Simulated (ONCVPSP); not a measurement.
## Plane-wave convergence, ONCV potential for cadmium (Cd)

```
Element                 : cadmium (Cd)
Generator               : ONCVPSP 4.0.1
Type                    : optimised norm-conserving Vanderbilt (ONCV)
Functional              : LDA (Perdew-Wang 92)
Relativity              : fully relativistic
Frozen core             : [Kr]
Valence charge          : 12
Reference configuration : 4d10 5s1.75 5p0.25
Partial waves           : 5s: rc 2.40 bohr, ncon 3, nbas 7, qcut 3.1 1/bohr, 2 projectors, debl 2.5 Ha; 5p: rc 3.50 bohr, ncon 3, nbas 8, qcut 2.6 1/bohr, 2 projectors, debl 2.3 Ha; 4d: rc 1.90 bohr, ncon 5, nbas 10, qcut 8.8 1/bohr, 1 projector
Local potential         : polynomial inside 1.30 bohr (lpopt 5, dvloc0 0 Ha)
Core correction         : none
```

Open shells are filled in proportion to 2j + 1.

Problem. For each optimised wave give the share of its norm inside rc, the residual kinetic energy above qcut (Ha) and the cutoffs (Ha) for errors of 10, 1, 0.1 and 0.01 mHa per electron.

Solution.

```tsv
wave	norm inside rc	residual KE	10 mHa	1 mHa	0.1 mHa	0.01 mHa
5s	0.389	2.8e-04	2.6	4.0	9.4	26.7
s projector 2	0.153	3.1e-02	5.9	16.8	31.4	48.5
5p j=3/2	0.380	8.2e-06	0.7	1.1	1.7	3.4
p projector 2 j=3/2	0.243	2.4e-02	5.0	21.4	33.9	72.5
5p j=1/2	0.425	6.0e-06	0.7	1.3	1.7	2.8
p projector 2 j=1/2	0.246	1.9e-02	4.5	20.1	31.6	67.7
4d j=5/2	0.861	8.3e-07	22.7	28.1	32.2	35.3
4d j=3/2	0.870	9.3e-07	22.9	28.2	32.3	35.4
```

The occupied waves need 28 Ha and 32 Ha for 1 and 0.1 mHa. Note: ghosts flagged at negative energy: s at -58.0 eV; GHOST(+) flagged for p3/2 at 38.8 eV, p1/2 at 42.2 eV. A true bound ghost makes a file unfit for plane-wave use. 2 of 4 tests not solved or not reliable.

Timing: the ONCVPSP run behind this took 5.3 s of wall time on one thread (processor not recorded).
